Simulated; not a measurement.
Species: SiHSF, charge 0, singlet. This is a closed-shell silylene; no result for the triplet is given here. SiHSF (SMILES F[Si]S).
B3LYP-D3(BJ)/def2-TZVP minimum from the program:
```xyz
4

Si     0.2652    -0.4146     0.7896
F      0.4450    -1.5902    -0.3106
S     -0.4477     1.1308    -0.5447
H     -0.5558     2.0233     0.4561
```

Total energies in cc-pV(T+d)Z, 18 correlated electrons, 11 frozen orbitals. UHF or UKS for unpaired electrons; spin-orbit terms are left out. Correlated methods leave the cores frozen. No relativity. The restricted Hartree-Fock determinant is stable towards broken spin symmetry.

```
method    program  energy (Eh)  minus CCSDT(Q) (mEh)
--------  -------  -----------  --------------------
HF        unnamed   -786.62004                578.55
MP2       unnamed   -787.14705                 51.54
CCSD      unnamed   -787.17408                 24.52
CCSD(T)   unnamed   -787.19635                  2.24
CCSDT(Q)  unnamed   -787.19859                  0.00
```

Rough core times of the program's runs on a shared machine: CCSD(T) under 20 s, CCSDT(Q) 50 min.
